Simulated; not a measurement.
The bohrium ion Bh15+, configuration [Rn] 5f6. Calculated with a radial shooting solver on a logarithmic mesh with Libxc functionals: Dirac Kohn-Sham, LDA (Slater exchange, Perdew-Wang correlation), spin-unpolarised, spherical densities, point nucleus; open shells fill j = l - 1/2 first. Some entries of the table are withheld. Estimate them.

orbital  occ.  eigenvalue (eV)  <r> (bohr)  <1/r> (bohr^-1)
1s1/2       2              (1)     0.01063            169.6
2s1/2       2        -34119.71     0.04376            44.57
2p1/2       2        -33027.78     0.03452            44.26
2p3/2       4        -24617.91     0.04707            27.21
3s1/2       2        -9253.812      0.1154            15.73
3p1/2       2        -8766.136      0.1074              (2)
3p3/2       4        -6752.948      0.1298              (3)
3d3/2       4        -6044.930      0.1109              (4)
3d5/2       6        -5682.999      0.1171              (5)
4s1/2       2        -2798.822      0.2479            6.709
4p1/2       2        -2571.919      0.2443            6.573
4p3/2       4        -2007.273      0.2858            5.017
4d3/2       4        -1668.488      0.2777            4.852
4d5/2       6        -1573.315      0.2890            4.591
4f5/2       6        -1127.969      0.2687            4.373
4f7/2       8        -1100.428      0.2740            4.276
5s1/2       2        -921.5680      0.4916            3.107
5p1/2       2        -823.7387      0.5019            2.989
5p3/2       4        -662.7229      0.5804            2.400
5d3/2       4              (6)      0.6130            2.214
5d5/2       6              (7)      0.6356            2.112
6s1/2       2        -368.5298      0.9457            1.499
5f5/2       6        -331.2332      0.7153            1.804
6p1/2       2        -330.5347      0.9918            1.414
5f7/2       0        -325.7811      0.7270            1.770
6p3/2       4        -285.5684       1.128            1.190
6d3/2       0        -233.0804       1.250              (8)
6d5/2       0        -226.5173       1.285              (9)
7s1/2       0        -196.1758       1.639           0.8437

Answer. 
(1) 1s1/2 eigenvalue (eV): -170362.2
(2) 3p1/2 <1/r> (bohr^-1): 15.56
(3) 3p3/2 <1/r> (bohr^-1): 11.01
(4) 3d3/2 <1/r> (bohr^-1): 10.92
(5) 3d5/2 <1/r> (bohr^-1): 10.18
(6) 5d3/2 eigenvalue (eV): -522.5300
(7) 5d5/2 eigenvalue (eV): -498.1426
(8) 6d3/2 <1/r> (bohr^-1): 1.063
(9) 6d5/2 <1/r> (bohr^-1): 1.028

The run behind this took 0.24 s of wall time on one thread (processor not recorded).
